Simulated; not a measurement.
Species: the thorium ion Th+. Configuration: [Rn] 5f1 6d1 7f1 (not the ground configuration).

All-electron calculation, scalar-relativistic Kohn-Sham, PBE, spin-polarised, spherical densities, finite nucleus; open shells are filled with parallel spins first (spin-orbit coupling, left out, can overturn this in heavy ions); Fermi nuclear charge, rms radius 5.7848 fm. Program: a radial shooting solver on a logarithmic mesh with Libxc functionals.

Energy parts (eV):
| part | energy |
|---|---|
| total | -719275.95 |
| kinetic | 837460.10 |
| electron-nucleus | -1812512.86 |
| Hartree | 268109.85 |
| exchange-correlation | -12333.04 |

Orbitals (lengths in bohr, moments of r in powers of bohr; r(max) is where P^2 peaks; r(90%) holds 90 % of the orbital's charge):
orbital  occ.  eigenvalue (eV)    r(max)  r(90%)      <r^2>
1s up       1        -109916.5  0.008453  0.0261  0.0002786
1s down     1        -109916.5  0.008453  0.0261  0.0002786
2s up       1        -20389.95   0.04996  0.0924   0.004174
2s down     1        -20389.93   0.04996  0.0924   0.004174
2p up       3        -17077.04   0.04243  0.0897   0.003689
2p down     3        -17077.03   0.04243  0.0897   0.003689
3s up       1        -5115.084    0.1412   0.224    0.02673
3s down     1        -5115.012    0.1412   0.224    0.02673
3p up       3        -4189.478    0.1434   0.234    0.02843
3p down     3        -4189.404    0.1434   0.234    0.02843
3d up       5        -3356.152    0.1171   0.220    0.02364
3d down     5        -3356.090    0.1171   0.220    0.02364
4s up       1        -1290.446    0.3150   0.475     0.1242
4s down     1        -1290.389    0.3150   0.475     0.1242
4p up       3        -987.6222    0.3356   0.515     0.1442
4p down     3        -987.5747    0.3356   0.515     0.1442
4d up       5        -672.6084    0.3390   0.549     0.1581
4d down     5        -672.5562    0.3390   0.549     0.1581
4f up       7        -335.3295    0.2963   0.576     0.1610
4f down     7        -335.2516    0.2963   0.576     0.1610
5s up       1        -288.9279    0.6601   0.986     0.5445
5s down     1        -288.6525    0.6600   0.985     0.5440
5p up       3        -196.7856    0.7330    1.12     0.6930
5p down     3        -196.4198    0.7327    1.12     0.6922
5d up       5         -97.4191    0.8354    1.36     0.9886
5d down     5         -96.9371    0.8348    1.36     0.9862
5f up       1         -11.7079     1.174    2.74      3.444
5f down     0         -10.9149     1.169    2.71      3.370
6s up       1         -53.8715     1.423    2.21      2.692
6s down     1         -53.0825     1.421    2.20      2.678
6p up       3         -32.0338     1.699    2.73      4.051
6p down     3         -31.1154     1.694    2.72      4.029
6d up       1         -11.8811     2.405    4.28      9.430
6d down     0         -10.8725     2.402    4.28      9.413
7f up       1          -1.8876     15.78    20.4      239.4

The highest occupied level is 7f up at -1.888 eV. The configuration is held as typed, so some empty levels lie below it. The density falls to 0.001 e/bohr^3 at r = 4.23 bohr. Spin moment in Bohr magnetons: 3. Summed over all electrons, <r^2> = 302.5 bohr^2, which gives a Langevin (diamagnetic) susceptibility term of -240 x 10^-6 cm^3/mol. The electron density at the nucleus is 5.728e+06 e/bohr^3 (large components only). The spin density at the nucleus is -14.140 e/bohr^3 (1s 0.009, 2s -0.458, 3s -1.386, 4s 1.619, 5s -7.084, 6s -6.840).

Cost: the calculation behind this took 0.42 s of wall time on one thread (processor not recorded).
